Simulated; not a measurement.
Charge is removed step by step from the 7s down level of the curium ion Cm+, starting from [Rn] 5f7 7s(up 1, down 1). Calculated with a radial shooting solver on a logarithmic mesh with Libxc functionals: scalar-relativistic Kohn-Sham, r2SCAN, spin-polarised, spherical densities, finite nucleus; open shells are filled with parallel spins first (spin-orbit coupling, left out, can overturn this in heavy ions); meta-GGA in the generalised Kohn-Sham scheme; Fermi nuclear charge, rms radius 5.8153 fm.

removed (e)  E - E(0) (eV)  eigenvalue (eV)
0                    0.000          -10.181
0.1                  1.042          -10.676
0.2                  2.134          -11.165
0.3                  3.274          -11.645
0.4                  4.461          -12.110
0.5                  5.694          -12.556
0.6                  6.970          -12.980
0.7                  8.288          -13.375
0.8                  9.643          -13.735

The mean slope of the eigenvalue, de/dn, is 4.44 eV per electron.

Run times: 9 timed runs behind this took 0.33 to 0.43 s of wall time each (median 0.37 s), on one thread (processor not recorded).
